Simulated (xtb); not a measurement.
C2H2F3O, doublet, geometry from GFN2-xTB; GFN2-xTB (xtb 6.7.1).

A correct input:

xtb was given this input:
```
$ xtb mol.xyz --gfn 2 --chrg 0 --uhf 1 --json

# file mol.xyz
8

O     -2.00932597    -0.50814145     0.19200975
C     -0.86567464    -0.59712044    -0.51356741
C      0.37195730     0.06856879    -0.06899920
F      0.25774762     0.51882341     1.19521870
F      1.45011722    -0.73759296    -0.10871849
F      0.71770819     1.14716381    -0.82000509
H     -1.86542218    -0.05361793     1.03625523
H     -0.92782338    -1.06548872    -1.47538970
```

It converges to -23.49174 Eh.

Edit:
```diff
-F      0.25774762     0.51882341     1.19521870
+Ff     0.25774762    0.51882341    1.19521870
```

### Question
Predict the outcome of the edited job.

### Answer
The element symbol of atom 4 was typed as Ff. The program stops before any SCF cycle: `-1- Error: Cannot map symbol to atomic number`.

Edit:
```diff
-F      0.25774762     0.51882341     1.19521870
+F     0.25774762    0.51882341
```

### Question
What happens when this is run?

### Answer
The z coordinate of atom 4 was lost. The program stops before any SCF cycle: `-1- Error: Could not parse coordinates from xyz file`.

Edit:
```diff
-$ xtb mol.xyz --gfn 2 --chrg 0 --uhf 1 --json
+$ xtb mol.xyz --gfn 2 --chrg 0 --uhf 1 --gnf2 --json
```

### Question
What does the program do after this edit?

### Answer
An option is misspelt. The program ignores the option; the run is otherwise unchanged.

Edit:
```diff
-$ xtb mol.xyz --gfn 2 --chrg 0 --uhf 1 --json
+$ xtb mol.xyz --gfn 2 --chrg 0 --uhf 2 --json
```

### Question
Predict the outcome of the edited job.

### Answer
--uhf was given the multiplicity, not the number of unpaired electrons. The program accepts it and gives the same energy as the correct input, -23.49174 Eh, so here the slip does no harm.
